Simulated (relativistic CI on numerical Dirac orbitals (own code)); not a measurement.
## Slater and spin-orbit integrals, Pa41+

Computed by Dirac-Coulomb-Breit CI, orbitals from a KLI potential per configuration, model QED, unscaled Slater integrals (own radial code, finite nucleus).

Slater integrals F^k, G^k are unscaled and averaged over j, outside the closed core [Ar] 3d10; ζ comes from projecting the Hamiltonian with its Breit term on Σ l·s of the shell.

- 4s2 4p6 4d10 4f4: F^2(4f,4f) = 340280, F^4(4f,4f) = 222810, F^6(4f,4f) = 163270, ζ(4f) = 30566 cm⁻¹; <r>(4f) = 0.3114, <r^2>(4f) = 0.1104 (bohr units).
- 4s2 4p6 4d10 4f3 5s: F^2(4f,4f) = 342780, F^4(4f,4f) = 224540, F^6(4f,4f) = 164570, ζ(4f) = 31085, G^3(4f,5s) = 44186 cm⁻¹; <r>(4f) = 0.3095, <r^2>(4f) = 0.109, <r>(5s) = 0.5591, <r^2>(5s) = 0.3491 (bohr units).
- 4s2 4p5 4d10 4f5: ζ(4p) = 1.3241e+06, F^2(4f,4f) = 339740, F^4(4f,4f) = 222430, F^6(4f,4f) = 162990, F^2(4p,4f) = 308670, G^2(4p,4f) = 245930, G^4(4p,4f) = 180080, ζ(4f) = 30260 cm⁻¹; <r>(4p) = 0.3279, <r^2>(4p) = 0.1221, <r>(4f) = 0.3118, <r^2>(4f) = 0.1107 (bohr units).

Averages of the first 10 configurations, taken without configuration mixing, which lowers the lowest level and can move excited configurations by several eV; other configurations of the list can lie among them:

| Configuration | Parity | States | Average energy above the lowest level (eV) |
| --- | --- | --- | --- |
| 4s2 4p6 4d10 4f4 | even | 1001 | 40.5 |
| 4s2 4p6 4d10 4f3 5s | odd | 728 | 388.6 |
| 4s2 4p5 4d10 4f5 | even | 12012 | 743.9 |
| 4s2 4p6 4d10 4f2 5s2 | even | 91 | 751.9 |
| 4s 4p6 4d10 4f5 | odd | 4004 | 1070.7 |
| 4s2 4p6 4d10 4f2 5s 5p | odd | 1092 | 881.8 |
| 4s2 4p6 4d10 4f3 5d | odd | 3640 | 676.3 |
| 4s2 4p6 4d10 4f2 5p2 | even | 1365 | 1019.5 |
| 4s2 4p6 4d9 4f3 5s2 | odd | 3640 | 1078.3 |
| 4s2 4p6 4d10 4f3 6s | odd | 728 | 959.1 |

Time and hardware: the run behind this took 3 s of wall time on one thread (processor not recorded).
